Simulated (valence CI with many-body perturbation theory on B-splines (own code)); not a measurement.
# E1 transitions of Hs25+

Calculated by configuration interaction combined with many-body perturbation theory (CI+MBPT): five valence electrons over a frozen Dirac-Fock core [Xe] 4f14 5d10, a basis of 7 s, 7 p, 7 d, 7 f, 4 g, 2 h functions for each j, with the one-electron correlation potential Σ1, the two-electron term Σ2, the three-electron term Σ3, Breit, model QED; selected CI, second order for the rest, scaled by the run's own slope (own B-spline code, finite nucleus).

No measured levels were compared; by estimate terms of the open shell hold to a few per cent of their energy, and close levels can change places; configurations with another count of f electrons can be misplaced by thousands of cm⁻¹. Core correlation moves these levels by up to 14000 cm⁻¹, and in measured spectra 5 to 20 % of such shifts remained as error; rates that hang on mixing are uncertain with them. Among the levels kept, up to 360 cm⁻¹ of a level comes from second order outside the variational space, and about a tenth of that is noise between levels of different J, which matters for small intervals. The start configuration was taken from a lighter ion of the sequence.

Lines 51 to 100 of 152 in falling wavelength, among levels below 15.047 eV, chosen from the strongest by gf and those to the six lowest levels. Wavelengths and rates use the calculated energies, so an error of 2000 cm⁻¹ moves a line at 385.4 nm by 7.7 % and its rate by three times that or more. Electric multipoles are in the length gauge, E1 and E2 with the static RPA response of the core. Weak lines are less certain than strong ones. Lines between different terms over intervals too small for the method are left out, as are lines whose strength nearly cancels. The highest levels of a list are the least certain.

Levels are named by their leading jj configuration (3d3/2^4 stands for four electrons in 3d with j = 3/2), which in mixed levels can hold well under half, so a name can repeat and another be missing. Letters in brackets count levels of one name in rising energy.

```tsv
λ vac (nm)	Upper	Lower	A (s⁻¹)	S (a.u.) with core polarisation	S without
385.4	(5f5/2^3 5f7/2 6s) J=7/2 [a]	(5f5/2^2 5f7/2 6s^2) J=5/2 [a]	1.39e+03	3.13e-04	4.61e-04
380.6	(5f5/2^3 5f7/2 6s) J=5/2 [b]	(5f5/2^2 5f7/2 6s^2) J=7/2 [b]	4.69e+02	7.66e-05	1.10e-04
380.1	(5f5/2^5) J=5/2	(5f5/2^3 5f7/2 6s) J=7/2 [a]	1.84e+02	2.98e-05	4.35e-05
375.6	(5f5/2^3 5f7/2 6s) J=7/2 [c]	(5f5/2^2 5f7/2 6s^2) J=5/2 [b]	9.08e+01	1.90e-05	2.73e-05
375.2	(5f5/2^2 5f7/2 6s^2) J=7/2 [b]	(5f5/2^4 6s) J=9/2	9.46e+01	1.97e-05	2.99e-05
367.0	(5f5/2^4 6s) J=5/2	(5f5/2^3 6s^2) J=5/2	7.30e+02	1.07e-04	1.59e-04
362.4	(5f5/2^3 5f7/2 6s) J=3/2 [a]	(5f5/2^2 5f7/2 6s^2) J=3/2 [a]	6.19e+02	5.82e-05	8.58e-05
362.2	(5f5/2^3 5f7/2 6s) J=3/2 [b]	(5f5/2^2 5f7/2 6s^2) J=3/2 [b]	8.66e+02	8.12e-05	1.18e-04
360.8	(5f5/2^3 5f7/2 6s) J=3/2 [b]	(5f5/2^2 5f7/2 6s^2) J=1/2	8.48e+02	7.86e-05	1.13e-04
360.6	(5f5/2^2 5f7/2 6s^2) J=5/2 [a]	(5f5/2^4 6s) J=7/2	7.42e+01	1.03e-05	1.47e-05
357.9	(5f5/2^3 5f7/2 6s) J=3/2 [a]	(5f5/2^2 5f7/2 6s^2) J=5/2 [a]	2.55e+02	2.30e-05	3.34e-05
336.8	(5f5/2^3 5f7/2 6s) J=17/2	(5f5/2^2 5f7/2 6s^2) J=15/2	1.37e+03	4.67e-04	6.86e-04
333.5	(5f5/2^3 5f7/2 6s) J=11/2 [c]	(5f5/2^2 5f7/2 6s^2) J=11/2 [b]	6.75e+03	1.48e-03	2.17e-03
331.7	(5f5/2^2 5f7/2 6s^2) J=7/2 [a]	(5f5/2^4 6s) J=7/2	8.19e+02	1.18e-04	1.74e-04
328.0	(5f5/2^3 5f7/2 6s) J=5/2 [a]	(5f5/2^2 5f7/2 6s^2) J=3/2 [a]	1.41e+03	1.47e-04	2.17e-04
327.7	(5f5/2^3 5f7/2 6s) J=5/2 [c]	(5f5/2^2 5f7/2 6s^2) J=3/2 [b]	2.33e+03	2.43e-04	3.52e-04
325.7	(5f5/2^3 5f7/2 6s) J=5/2 [c]	(5f5/2^2 5f7/2 6s^2) J=5/2 [b]	3.18e+02	3.25e-05	4.71e-05
324.3	(5f5/2^3 5f7/2 6s) J=5/2 [a]	(5f5/2^2 5f7/2 6s^2) J=5/2 [a]	2.78e+03	2.81e-04	4.14e-04
313.4	(5f5/2^3 5f7/2 6s) J=5/2 [d]	(5f5/2^2 5f7/2 6s^2) J=3/2 [b]	1.28e+03	1.16e-04	1.70e-04
311.6	(5f5/2^3 5f7/2 6s) J=5/2 [d]	(5f5/2^2 5f7/2 6s^2) J=5/2 [b]	4.62e+02	4.14e-05	6.03e-05
307.1	(5f5/2 5f7/2^2 6s^2) J=9/2	(5f5/2^3 5f7/2 6s) J=11/2 [a]	3.77e+02	5.40e-05	7.86e-05
304.2	(5f5/2^3 5f7/2 6s) J=13/2 [b]	(5f5/2^2 5f7/2 6s^2) J=15/2	1.12e+03	2.19e-04	3.20e-04
303.4	(5f5/2^3 5f7/2 6s) J=9/2 [b]	(5f5/2^2 5f7/2 6s^2) J=7/2 [a]	1.22e+03	1.68e-04	2.49e-04
300.2	(5f5/2^3 5f7/2 6s) J=7/2 [a]	(5f5/2^2 5f7/2 6s^2) J=9/2 [a]	1.18e+02	1.26e-05	1.80e-05
285.7	(5f5/2^3 5f7/2 6s) J=3/2 [c]	(5f5/2^2 5f7/2 6s^2) J=3/2 [b]	7.91e+02	3.64e-05	5.34e-05
284.9	(5f5/2^3 5f7/2 6s) J=5/2 [b]	(5f5/2^2 5f7/2 6s^2) J=7/2 [a]	2.31e+02	1.58e-05	2.28e-05
284.8	(5f5/2^3 5f7/2 6s) J=3/2 [c]	(5f5/2^2 5f7/2 6s^2) J=1/2	3.03e+02	1.38e-05	1.97e-05
284.4	(5f5/2^3 5f7/2 6s) J=11/2 [a]	(5f5/2^2 5f7/2 6s^2) J=11/2 [a]	6.46e+01	8.80e-06	1.30e-05
284.3	(5f5/2^3 5f7/2 6s) J=3/2 [c]	(5f5/2^2 5f7/2 6s^2) J=5/2 [b]	2.17e+03	9.85e-05	1.43e-04
282.0	(5f5/2^3 5f7/2 6s) J=7/2 [b]	(5f5/2^2 5f7/2 6s^2) J=5/2 [a]	3.16e+03	2.80e-04	4.11e-04
281.8	(5f5/2^3 5f7/2 6s) J=15/2 [b]	(5f5/2^2 5f7/2 6s^2) J=15/2	5.41e+03	9.56e-04	1.40e-03
273.9	(5f5/2^2 5f7/2 6s^2) J=11/2 [b]	(5f5/2^4 6s) J=9/2	2.41e+02	2.93e-05	4.58e-05
267.8	(5f5/2^4 6s) J=7/2	(5f5/2^3 6s^2) J=9/2	1.67e+01	1.26e-06	1.78e-06
264.5	(5f5/2^4 6s) J=3/2	(5f5/2^3 6s^2) J=3/2	1.14e+04	4.17e-04	6.15e-04
256.8	(5f5/2^3 5f7/2 6s) J=11/2 [b]	(5f5/2^2 5f7/2 6s^2) J=13/2	9.41e+02	9.44e-05	1.39e-04
256.5	(5f5/2^2 5f7/2 6s^2) J=7/2 [b]	(5f5/2^4 6s) J=7/2	1.57e+02	1.05e-05	1.57e-05
256.2	(5f5/2^3 5f7/2 6s) J=5/2 [c]	(5f5/2^2 5f7/2 6s^2) J=7/2 [b]	2.01e+03	1.00e-04	1.45e-04
255.3	(5f5/2^3 5f7/2 6s) J=9/2 [a]	(5f5/2^2 5f7/2 6s^2) J=11/2 [a]	2.48e+00	2.03e-07	3.21e-07
247.4	(5f5/2^3 5f7/2 6s) J=5/2 [d]	(5f5/2^2 5f7/2 6s^2) J=7/2 [b]	5.25e+03	2.35e-04	3.42e-04
238.1	(5f5/2^4 6s) J=5/2	(5f5/2^3 6s^2) J=3/2	2.57e+04	1.03e-03	1.51e-03
234.5	(5f5/2^2 5f7/2 6s^2) J=9/2 [b]	(5f5/2^4 6s) J=9/2	7.75e+02	4.93e-05	7.37e-05
233.9	(5f5/2^3 5f7/2 6s) J=9/2 [b]	(5f5/2^2 5f7/2 6s^2) J=9/2 [a]	1.77e+03	1.12e-04	1.64e-04
220.9	(5f5/2^3 5f7/2 6s) J=13/2 [b]	(5f5/2^2 5f7/2 6s^2) J=13/2	5.98e+02	4.46e-05	6.67e-05
217.4	(5f5/2^3 5f7/2 6s) J=11/2 [b]	(5f5/2^2 5f7/2 6s^2) J=9/2 [a]	2.02e+03	1.23e-04	1.79e-04
216.4	(5f5/2^3 5f7/2 6s) J=7/2 [c]	(5f5/2^2 5f7/2 6s^2) J=5/2 [a]	1.14e+04	4.56e-04	6.70e-04
212.7	(5f5/2^3 5f7/2 6s) J=3/2 [b]	(5f5/2^2 5f7/2 6s^2) J=3/2 [a]	1.63e+03	3.10e-05	4.51e-05
211.4	(5f5/2^2 5f7/2 6s^2) J=5/2 [b]	(5f5/2^4 6s) J=7/2	6.51e+00	1.82e-07	2.33e-07
211.1	(5f5/2^3 5f7/2 6s) J=3/2 [b]	(5f5/2^2 5f7/2 6s^2) J=5/2 [a]	5.83e+02	1.08e-05	1.54e-05
208.9	(5f5/2^3 5f7/2 6s) J=5/2 [c]	(5f5/2^2 5f7/2 6s^2) J=7/2 [a]	1.84e+03	4.97e-05	7.03e-05
208.9	(5f5/2^3 5f7/2 6s) J=15/2 [b]	(5f5/2^2 5f7/2 6s^2) J=13/2	7.12e+02	5.12e-05	7.69e-05
```

Cost: the calculation behind this needed 25 min of wall time on one thread of Intel Xeon at 2.3 GHz. The host was shared, so the time is rough.
